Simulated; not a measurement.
The californium ion Cf+, 97 electrons, occupied as [Rn] 5f10 7s1. All-electron calculation, scalar-relativistic Kohn-Sham, LDA (Slater exchange, Perdew-Zunger correlation), spin-polarised, spherical densities, point nucleus; open shells are filled with parallel spins first (spin-orbit coupling, left out, can overturn this in heavy ions). Program: a radial shooting solver on a logarithmic mesh with Libxc functionals.

Normalised radial functions P(r) = r R(r), r in bohr:

```
   r/bohr * 6s up, o 5f up (the largest magnitude, 1.01, reaches the edge; | marks zero, & curves that meet)
0.0009641                             o *
 0.001328                             o  *
 0.001828                             o  *
 0.002518                             o  *
  0.00344                             o   *
 0.004737                             o   *
 0.006524                             o  *
 0.008984                             o *
  0.01227                             o*
   0.0169                           * o
  0.02328                         *   o
  0.03206                       *     o
  0.04379                         *   |o
  0.06031                             |*o
  0.08305                             |   o  *
   0.1144                             |      *o
   0.1563                           * |           o
   0.2152                  *          |             o
   0.2963                         *   |        o
   0.4081                          o  |           *
   0.5575            o                |            *
   0.7678   o                *        |
    1.057  * o                        |
    1.456    *      o                 |
    1.989                 *o          |
    2.739                        o *  |
    3.772                           o *
    5.195                            o*
    7.097                             &
    9.774                             &
```

6s up: eigenvalue -64.103 eV, 5 radial nodes at r = 0.0136, 0.0570, 0.147, 0.321, 0.688 bohr, <r> = 1.30 bohr, 90 % of the charge inside 1.85 bohr. 5f up: eigenvalue -11.761 eV, 1 radial node at r = 0.384 bohr, <r> = 1.19 bohr, 90 % of the charge inside 1.92 bohr.

Time and hardware: the run behind this needed 0.41 s on one thread (processor not recorded).
